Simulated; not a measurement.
Relaxation path of [BFH]+ (intended: bonds B1–F2, B1–H3) (bond B1-F2 stretched by 0.5 A). Calculation: frozen-core CCSD(T)/6-31G, restricted as run.

```xyz
3

B     -0.1746    -0.0037    -0.0019
F      1.5223     0.0336     0.0169
H     -1.3477    -0.0300    -0.0150
```
Charge +1, spin multiplicity 1.

Energy above the end point at the optimiser's evaluations (trial steps that it rejected included):

```tsv
evaluation	kcal/mol
1	58.80
2	8.53
3	28.49
4	0.66
5	0.05
6	0.00
7	0.00
8	0.00
```

Distances along the way (Å):

```json
[
 {"evaluation": "1", "B1–F2": "1.70", "B1–H3": "1.17"},
 {"evaluation": "2", "B1–F2": "1.39", "B1–H3": "1.19"},
 {"evaluation": "3", "B1–F2": "1.10", "B1–H3": "1.20"},
 {"evaluation": "5", "B1–F2": "1.26", "B1–H3": "1.18"},
 {"evaluation": "6", "B1–F2": "1.27", "B1–H3": "1.18"},
 {"evaluation": "8", "B1–F2": "1.27", "B1–H3": "1.18"}
]
```

Outcome: the intended bonds are there; minimum (C∞v). The T1 diagnostic is 0.023, a warning sign for a single-reference method.
